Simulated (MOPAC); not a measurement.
Species: 3-methylpyridine, C$_{6}$H$_{7}$N (charge 0, singlet). SMILES: Cc1cccnc1

Atoms: C1, C2, C3, C4, C5, N6, C7, H8, H9, H10, H11, H12, H13, H14. Bonds: C1-C2, C1-H8, C1-H9, C1-H10, C2-C3, C2-C7, C3-C4, C3-H11, C4-C5, C4-H12, C5-N6, C5-H13, N6-C7, C7-H14.

Bond lengths (Å) and angles (degrees) optimised at AM1 with MOPAC; PM7 with MOPAC; MNDO with MOPAC, each started from the B3LYP-D3(BJ)/def2-TZVP structure (unnamed code) of the last column. A row stands for all coordinates that are equal there; 11 of 33 kinds are shown. No wavenumbers were computed at MNDO, so these may be saddle points.

```json
[
 {"coordinate": "C1-C2", "AM1": "1.477", "PM7": "1.486", "MNDO": "1.503", "B3LYP-D3(BJ)/def2-TZVP": "1.502"},
 {"coordinate": "C1-H8", "AM1": "1.119", "PM7": "1.101", "MNDO": "1.111", "B3LYP-D3(BJ)/def2-TZVP": "1.092"},
 {"coordinate": "C1-H10", "AM1": "1.118", "PM7": "1.099", "MNDO": "1.109", "B3LYP-D3(BJ)/def2-TZVP": "1.090"},
 {"coordinate": "C2-C3", "AM1": "1.401", "PM7": "1.397", "MNDO": "1.414", "B3LYP-D3(BJ)/def2-TZVP": "1.393"},
 {"coordinate": "C2-C7", "AM1": "1.412", "PM7": "1.405", "MNDO": "1.420", "B3LYP-D3(BJ)/def2-TZVP": "1.394"},
 {"coordinate": "C3-C4", "AM1": "1.394", "PM7": "1.392", "MNDO": "1.403", "B3LYP-D3(BJ)/def2-TZVP": "1.386"},
 {"coordinate": "C3-H11", "AM1": "1.100", "PM7": "1.089", "MNDO": "1.091", "B3LYP-D3(BJ)/def2-TZVP": "1.084"},
 {"coordinate": "C4-C5", "AM1": "1.407", "PM7": "1.401", "MNDO": "1.410", "B3LYP-D3(BJ)/def2-TZVP": "1.390"},
 {"coordinate": "C1-C2-C3", "AM1": "121.1", "PM7": "121.0", "MNDO": "121.3", "B3LYP-D3(BJ)/def2-TZVP": "121.8"},
 {"coordinate": "C1-C2-C7", "AM1": "121.1", "PM7": "121.0", "MNDO": "121.7", "B3LYP-D3(BJ)/def2-TZVP": "121.4"},
 {"coordinate": "C3-C2-C7", "AM1": "117.8", "PM7": "118.1", "MNDO": "117.0", "B3LYP-D3(BJ)/def2-TZVP": "116.8"}
]
```

Mean signed difference of all 14 bond lengths from B3LYP-D3(BJ)/def2-TZVP: AM1 0.015 Å, PM7 0.007 Å, MNDO 0.015 Å.
